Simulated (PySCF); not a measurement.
selenium atom (Se), triplet.

PySCF was given this input:
```python
from pyscf import gto, scf, dft

mol = gto.Mole()
mol.atom = '''
    Se    0.00000000    0.00000000    0.00000000
'''
mol.basis = 'def2-tzvp'
mol.spin = 2
mol.verbose = 5
mol.build()

mf = dft.UKS(mol)
mf.xc = 'b3lyp'
mf = mf.density_fit(auxbasis='def2-universal-jkfit')
mf.kernel()
```

Q: Give the total energy at the level PySCF with DF-B3LYP/def2-TZVP.

A: -2401.5257 Eh

Q: Predict the number of basis functions from DF-B3LYP/def2-TZVP.

A: 48

Q: Estimate the HOMO energy that DF-B3LYP/def2-TZVP returns for this input.

A: -6.68 eV

These values belong to the state on which the SCF converged, which isn't shown to be the lowest.
